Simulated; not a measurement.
Values are calculated unless marked as measured or tabulated.
Problem. Ts XXXVI, 82 electrons, occupied as [Hg] 6p2 (not the ground configuration). Code: a radial shooting solver on a logarithmic mesh with Libxc functionals. Model: non-relativistic Kohn-Sham, PBEsol, spin-polarised, spherical densities, point nucleus; open shells are filled with parallel spins first (spin-orbit coupling, left out, can overturn this in heavy ions); relativity is left out, which matters for an element this heavy. Some entries of the table are withheld. Estimate them.

| orbital | occ. | eigenvalue (eV) | r(max) (bohr) | <1/r> (bohr^-1) |
|---|---|---|---|---|
| 1s up | 1 | -166551.0 | 0.008576 | 116.4 |
| 1s down | 1 | -166550.6 | 0.008576 | 116.4 |
| 2s up | 1 | -31259.64 | 0.04611 | 27.88 |
| 2s down | 1 | -31259.44 | 0.04611 | 27.88 |
| 2p up | 3 | -30505.31 | 0.03558 | 27.94 |
| 2p down | 3 | -30504.98 | 0.03558 | 27.94 |
| 3s up | 1 | -9361.978 | 0.1228 | 11.23 |
| 3s down | 1 | -9361.748 | 0.1228 | 11.23 |
| 3p up | 3 | -8975.203 | 0.1145 | 11.21 |
| 3p down | 3 | -8974.923 | 0.1145 | 11.21 |
| 3d up | 5 | -8251.977 | 0.08838 | 11.18 |
| 3d down | 5 | -8251.709 | 0.08838 | 11.18 |
| 4s up | 1 | -3463.089 | 0.2590 | 5.361 |
| 4s down | 1 | -3462.710 | 0.2590 | 5.361 |
| 4p up | 3 | -3269.873 | 0.2541 | 5.302 |
| 4p down | 3 | -3269.471 | 0.2541 | 5.302 |
| 4d up | 5 | -2906.871 | 0.2397 | 5.190 |
| 4d down | 5 | -2906.476 | 0.2397 | 5.190 |
| 4f up | 7 | -2398.454 | 0.1944 | 5.033 |
| 4f down | 7 | -2398.094 | 0.1944 | 5.033 |
| 5s up | 1 | -1601.647 | 0.4890 | 2.838 |
| 5s down | 1 | -1600.806 | 0.4891 | 2.839 |
| 5p up | 3 | -1511.033 | 0.4926 | 2.779 |
| 5p down | 3 | -1510.140 | 0.4926 | 2.780 |
| 5d up | 5 | -1344.288 | 0.4976 | 2.660 |
| 5d down | 5 | -1343.293 | 0.4976 | 2.662 |
| 5f up | 0 | -1123.394 | 0.4988 | 2.472 |
| 5f down | 0 | -1122.223 | 0.4987 | 2.476 |
| 6s up | 1 | -912.3013 | (1) | 1.683 |
| 6s down | 1 | -907.4546 | (2) | 1.686 |
| 6p up | 2 | -867.9763 | 0.8592 | 1.644 |
| 6p down | 0 | -863.0950 | 0.8578 | 1.646 |
| 6d up | 0 | -787.3218 | 0.8928 | 1.569 |
| 6d down | 0 | -782.4708 | 0.8918 | 1.569 |
| 7s up | 0 | -592.4575 | 1.314 | 1.124 |
| 7s down | 0 | -590.0747 | 1.315 | 1.122 |

Solution. 
(1) 6s up r(max) (bohr): 0.8424
(2) 6s down r(max) (bohr): 0.8409

Timing: the run behind this took 0.15 s on one thread (processor not recorded).
